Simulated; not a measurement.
Values are calculated unless marked as measured or tabulated.
Bh4+, configuration [Rn] 5f14 6d3 (the NIST ground configuration). Level of theory: Dirac Kohn-Sham, XLYP, spin-unpolarised, spherical densities, finite nucleus; open shells fill j = l - 1/2 first; Fermi nuclear charge, rms radius 5.97 fm (estimated from 0.836 A^(1/3) + 0.57 fm) (a radial shooting solver on a logarithmic mesh with Libxc functionals).

Spin-orbit splittings of the eigenvalues, e(l+1/2) - e(l-1/2), with zeta = 2 splitting/(2l+1) and mean radii in bohr:

| shell | occ. | splitting (eV) | zeta (eV) | <r> j=l-1/2 | <r> j=l+1/2 |
|---|---|---|---|---|---|
| 2p | 6 | 8393 | 5595 | 0.03454 | 0.04705 |
| 3p | 6 | 2008 | 1338 | 0.1074 | 0.1297 |
| 3d | 10 | 362.4 | 145.0 | 0.1108 | 0.1171 |
| 4p | 6 | 561.2 | 374.1 | 0.2446 | 0.2860 |
| 4d | 10 | 94.88 | 37.95 | 0.2780 | 0.2894 |
| 4f | 14 | 27.35 | 7.815 | 0.2696 | 0.2749 |
| 5p | 6 | 154.4 | 102.9 | 0.5078 | 0.5919 |
| 5d | 10 | 22.36 | 8.945 | 0.6344 | 0.6612 |
| 5f | 14 | 4.104 | 1.173 | 0.8187 | 0.8401 |
| 6p | 6 | 28.25 | 18.83 | 1.140 | 1.376 |
| 6d | 3 | 2.322 | 0.9287 | 1.790 | 1.881 |

The run behind this took 0.29 s of wall time on one thread (processor not recorded).
